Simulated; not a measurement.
Relaxation path of ZrI4 (start shape: seesaw). Calculation: PBE-D3(BJ)/def2-TZVP with def2 ECPs, restricted as run.

```xyz
5

Zr    -0.3327    -0.5762     0.0000
I     -0.3327    -0.5762     3.3266
I     -0.3327    -0.5762    -3.3266
I      2.9939    -0.5762     0.0000
I     -1.9960     2.3047     0.0000
```
Charge 0, spin multiplicity 1.

Energy above the end point at the optimiser's evaluations (trial steps that it rejected included):

(evaluation, kcal/mol): (1, 122.99); (2, 76.86); (3, 37.47); (4, 22.83); (5, 15.12); (6, 8.87); (7, 4.05); (8, 1.00); (9, 0.00); (10, 0.00); (11, 0.00)

Distances along the way (Å):

| evaluation | Zr1–I4 | Zr1–I5 | Zr1–I2 |
|---|---|---|---|
| 1 | 3.33 | 3.33 | 3.33 |
| 3 | 2.82 | 2.82 | 2.97 |
| 5 | 2.69 | 2.69 | 2.77 |
| 7 | 2.69 | 2.69 | 2.72 |
| 9 | 2.69 | 2.69 | 2.69 |
| 11 | 2.69 | 2.69 | 2.69 |

Outcome: the intended bonds are there, in a shape that is tetrahedral; minimum (Td).
